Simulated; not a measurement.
The numbers below are computed, except where a source is named.
All-electron atom: At+ in [Hg] 6p4 (the NIST ground configuration).

Code: a radial shooting solver on a logarithmic mesh with Libxc functionals. Model: scalar-relativistic Kohn-Sham, LDA (Slater exchange, Perdew-Wang correlation), spin-polarised, spherical densities, point nucleus; open shells are filled with parallel spins first (spin-orbit coupling, left out, can overturn this in heavy ions); hard spherical wall at 10 bohr.

Energy parts (hartree):
| part | energy |
|---|---|
| total | -22855.5844 |
| kinetic | 26122.5656 |
| electron-nucleus | -57269.2053 |
| Hartree | 8690.0225 |
| exchange-correlation | -398.9673 |

Orbitals (lengths in bohr, moments of r in powers of bohr; <r^-3> diverges for s and p1/2):
orbital  occ.  eigenvalue (hartree)      <r^2>   <r^-3>      <r>
1s up       1             -3523.526  0.0003251        -  0.01529
1s down     1             -3523.524  0.0003251        -  0.01529
2s up       1             -639.0945   0.004911        -  0.06431
2s down     1             -639.0938   0.004911        -  0.06431
2p up       3             -543.6311   0.004239    34170  0.05884
2p down     3             -543.6300   0.004239    34170  0.05884
3s up       1             -156.1689    0.03153        -   0.1660
3s down     1             -156.1679    0.03153        -   0.1660
3p up       3             -129.0988    0.03297     8035   0.1686
3p down     3             -129.0977    0.03297     8035   0.1686
3d up       5             -102.7574    0.02733    952.2   0.1529
3d down     5             -102.7564    0.02733    952.2   0.1529
4s up       1             -37.00555     0.1490        -   0.3634
4s down     1             -37.00401     0.1490        -   0.3634
4p up       3             -28.14143     0.1716     2020   0.3887
4p down     3             -28.13977     0.1716     2020   0.3887
4d up       5             -18.28417     0.1906    213.8   0.4066
4d down     5             -18.28234     0.1906    213.8   0.4066
4f up       7              -7.49213     0.2072    45.02   0.4178
4f down     7              -7.49015     0.2072    45.02   0.4178
5s up       1              -7.19417     0.6946        -   0.7878
5s down     1              -7.18998     0.6944        -   0.7877
5p up       3              -4.62815     0.9012    413.1   0.8948
5p down     3              -4.62334     0.8999    413.4   0.8943
5d up       5              -1.79324      1.450    31.03    1.124
5d down     5              -1.78315      1.437    31.25    1.119
6s up       1              -1.05152      4.135        -    1.919
6s down     1              -1.01445      4.108        -    1.912
6p up       3              -0.55733      6.849    46.29    2.461
6p down     1              -0.51682      6.996    46.03    2.482
7s up       0              -0.20402      24.07        -    4.669
7s down     0              -0.19110      25.13        -    4.777
6d up       0              -0.14453      19.49    1.533    4.156
6d down     0              -0.12367      21.42    1.254    4.365
5f up       0               0.00848      29.76   0.1002    5.161
5f down     0               0.02013      32.61  0.07186    5.444

The highest occupied level is 6p down at -14.063 eV. Spin moment in Bohr magnetons: 2. Summed over all electrons, <r^2> = 63.72 bohr^2, which gives a Langevin (diamagnetic) susceptibility term of -50.5 x 10^-6 cm^3/mol. The density falls to 0.001 e/bohr^3 at r = 4.31 bohr.

Time and hardware: the run behind this took 0.37 s on one thread (processor not recorded).
